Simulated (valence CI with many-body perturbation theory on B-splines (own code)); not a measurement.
# Bk⁸⁴⁺ in brief

Calculated by valence CI with perturbative core correlation (CI+MBPT): three valence electrons over a frozen Dirac-Fock core [Ne], a basis of 9 s, 9 p, 8 d, 6 f, 3 g, 1 h functions for each j, with the one-electron correlation potential Σ1, the two-electron term Σ2, the three-electron term Σ3, Breit, model QED; selected CI, second order for the rest, scaled by the run's own slope (own B-spline code, finite nucleus).

The last digits are not significant, and no measured levels were compared; by estimate large intervals hold to a few tenths of a per cent, small ones and those within an open d or f shell to about a per cent.

Levels are named by their leading jj configuration (3d3/2^4 stands for four electrons in 3d with j = 3/2), which in mixed levels can hold well under half, so a name can repeat and another be missing.

Rates and lifetimes use the calculated energies. Strong lines usually hold to 10 to 20 %, long lifetimes can be off by a factor of two.

Question: What is the ground level?

Answer: (3s^2 3p1/2) J=1/2, composition 100 % 3s2.3p 2P°, g = 0.629.

Question: What are the static dipole polarisabilities of the lowest levels?

Answer: (3s^2 3p1/2) J=1/2 0.000628 bohr³, of which the core gives 1.24e-05.

Question: Where does the other parity begin?

Answer: At (3s 3p1/2^2) J=1/2, 19.60 Ry.

Question: Among levels below 257.43 Ry, which E1 lines absorb most strongly from the ground level?

Answer: to (3s^2 3d3/2) J=3/2 at 0.7196 nm, f = 0.826; to (3s 3p1/2 3p3/2) J=1/2 at 0.7405 nm, f = 0.308; to (3s 3p1/2 3p3/2) J=3/2 at 0.7499 nm, f = 0.0866.

Question: What is the ionisation energy?

Answer: 13299 eV; NIST lists 13300 ± 200 eV (theoretical).

The run behind this took 13 s of wall time on one thread of Arm Neoverse V2. The host was shared, so the time is rough.
